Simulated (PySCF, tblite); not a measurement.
Isomers of C8H10N2Si. Computed values, GFN2-xTB/tblite, gas phase, harmonic and unscaled. Against measured fundamentals such values can be off by several per cent, at times by over 20. Modes of hydrogen on silicon can be 10 to 20 % off. One conformer each.

Electronic energies: PBE0-D3(BJ)/def2-SVP at its own geometries (PySCF, gas phase).

| SMILES | electronic energy, lowest = 0 (kJ/mol) |
| --- | --- |
| [SiH3]Cc1cn2ccccc2n1 | 0.0 |
| C#CCC(=C)c1cncn1[SiH3] | 250.2 |
| C=C(C)C#Cc1nccn1[SiH3] | 206.0 |
| N#CC1([SiH2]n2cccc2)CC1 | 103.5 |
| C#Cc1cn([SiH2]C2CC2)cn1 | 226.2 |

Task: How do GFN2-xTB zero-point energies change the relative energies?

Result: 
| SMILES | ZPE (kJ/mol) | of it from modes above 1550 cm⁻¹ | electronic (kJ/mol) | with ZPE, lowest = 0 (kJ/mol) | lowest mode (cm⁻¹) | rings |
| --- | --- | --- | --- | --- | --- | --- |
| [SiH3]Cc1cn2ccccc2n1 | 408.5 | 188.8 | 0.0 | 0.0 | 27 | 2 |
| N#CC1([SiH2]n2cccc2)CC1 | 412.1 | 200.3 | 103.5 | 107.1 | 22 | 2 |
| C=C(C)C#Cc1nccn1[SiH3] | 399.0 | 194.6 | 206.0 | 196.5 | 25 | 1 |
| C#Cc1cn([SiH2]C2CC2)cn1 | 408.5 | 190.8 | 226.2 | 226.3 | 21 | 2 |
| C#CCC(=C)c1cncn1[SiH3] | 399.6 | 195.8 | 250.2 | 241.3 | 18 | 1 |

The zero-point energies span 13.1 kJ/mol, from `C=C(C)C#Cc1nccn1[SiH3]` to `N#CC1([SiH2]n2cccc2)CC1`. The order is unchanged.

Task: And how do the electronic energies of GFN2-xTB itself compare?

Result: `[SiH3]Cc1cn2ccccc2n1` 0.0; `N#CC1([SiH2]n2cccc2)CC1` 150.3; `C=C(C)C#Cc1nccn1[SiH3]` 149.1; `C#Cc1cn([SiH2]C2CC2)cn1` 210.9; `C#CCC(=C)c1cncn1[SiH3]` 185.5 kJ/mol, lowest = 0. Against the energies above, taken from the same isomer `[SiH3]Cc1cn2ccccc2n1`, the largest difference is 64.7 kJ/mol. The two levels were optimised apart and needn't hold the same conformer.

Wall times with 21 atoms in the input: PBE0-D3(BJ)/def2-SVP geometry optimisation in PySCF (5 runs), 3.1 to 8 min each. They ran on one thread of Arm Neoverse N1 or Arm Neoverse V2. The times give a sense of scale. The hosts were shared, so the times are rough.
